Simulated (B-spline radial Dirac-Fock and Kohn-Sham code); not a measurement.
**Elastic scattering of 146 keV electrons by the free livermorium atom**

Method: relativistic (Dirac) partial waves in the static field of the Dirac-Fock atom with Furness-McCarthy exchange, without polarisation or absorption potentials. Computed with a radial B-spline solver.

| θ (°) | dσ/dΩ (a₀²/sr) | Sherman function |
| --- | --- | --- |
| 0 | 1400 | 0.000 |
| 10 | 0.275 | 0.000 |
| 20 | 0.0269 | -0.007 |
| 30 | 0.00604 | 0.011 |
| 40 | 0.00200 | 0.088 |
| 50 | 0.000902 | 0.188 |
| 60 | 0.000538 | 0.202 |
| 70 | 0.000393 | 0.086 |
| 80 | 0.000322 | -0.107 |
| 90 | 0.000277 | -0.319 |
| 100 | 0.000245 | -0.510 |
| 110 | 0.000221 | -0.657 |
| 120 | 0.000202 | -0.745 |
| 130 | 0.000187 | -0.766 |
| 140 | 0.000176 | -0.716 |
| 150 | 0.000168 | -0.602 |
| 160 | 0.000163 | -0.433 |
| 170 | 0.000160 | -0.227 |
| 180 | 0.000159 | 0.000 |

The total elastic cross section is 1.05 a₀², the first transport cross section 0.00573 a₀² and the second, weighted with (3/2) sin²θ, 0.0115 a₀². The mean deflection is ⟨1 − cos θ⟩ = 0.00546, and 0.12 % of the collisions scatter beyond 90°.
